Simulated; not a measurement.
Reactions of H6N2OSi, SMILES `N[SiH](N)O`.

Gas-phase electronic energies from the program, PBE0-D4/def2-TZVP geometries. CBS: MP2 limit from def2 TZ/QZ plus the TZ coupled-cluster correction, frozen cores. This one scheme is used for every species, atoms too. Functionals use def2-TZVPP. No spin–orbit coupling; open shells (•) take unrestricted orbitals. Spin–orbit coupling would lower the free atoms: a little for O, Si. For Br outer-core shells are correlated without core-valence functions, so the limit isn't a true one: a few kJ/mol of doubt a bond, and 10 to 20 or more in all where bonds break to atoms. Scalar relativity is left out up to krypton. Each species was taken in one conformer, which may not be the lowest.

```csv
reaction,r2SCAN-D4 (kJ/mol),B2PLYP (kJ/mol),PBE0-D4 (kJ/mol)
`N[SiH](N)O` + `BN(C=C)[SiH2][SiH3]` → `C=C[Si](N)(N)O` + `BN[SiH2][SiH3]`,-46,-49,-43
`N[SiH](N)O` + H₂ → `N[SiH2]N` + H₂O,105,99,93
`N[SiH](N)O` + H₂O → `N[SiH](O)O` + NH₃,-47,-48,-43
`N[SiH](N)O` + `COB(Cl)Cl` → `N[SiH](N)Cl` + `COB(O)Cl`,-49,-46,-50
`N[SiH](N)O` + `CS[SiH](N)F` → `N[Si@H](F)S[Si@@H](N)O` + CH₃NH₂,13,21,8
`N[SiH](N)O` + SiH₄ → `N[SiH](N)[SiH3]` + H₂O,126,136,112
`N[SiH](N)O` → 6 H• + 2 N• + O• + Si•,3586,3574,3572
`N[SiH](N)O` + `N[SiH](N)F` → `N[Si@H](O)N[Si@@H](N)F` + NH₃,-17,-11,-18
`N[SiH](N)O` + HBr → `N[SiH](O)Br` + NH₃,-40,-35,-42
`N[SiH](N)O` + H–F → `N[SiH](O)F` + NH₃,-97,-97,-88
```

Task: Give the CCSD(T)/CBS values in the same order. (An estimate is asked.)

Result: Computed: -48, 98, -43, -46, 19, 126, 3624, -16, -39, -90 kJ/mol.

Largest T1 diagnostic: 0.014, for `BN(C=C)[SiH2][SiH3]`.

Wall-clock times of runs on species here (2 to 16 atoms): PBE0-D4/def2-TZVPP single point (23 runs), 0.05 to 12 s each on 2 to 4 threads, plus one NVIDIA H100 GPU for 4 of the runs; PBE0-D4/def2-TZVP vibrational analysis (18 runs), 0.15 s to 2.7 min each on 2 to 4 threads, plus one NVIDIA H100 GPU for one of the runs. They ran on various AMD EPYC, Arm Neoverse and Intel Xeon processors (where recorded). Some hosts and some GPUs were shared, so the times are rough. The program was a development build.
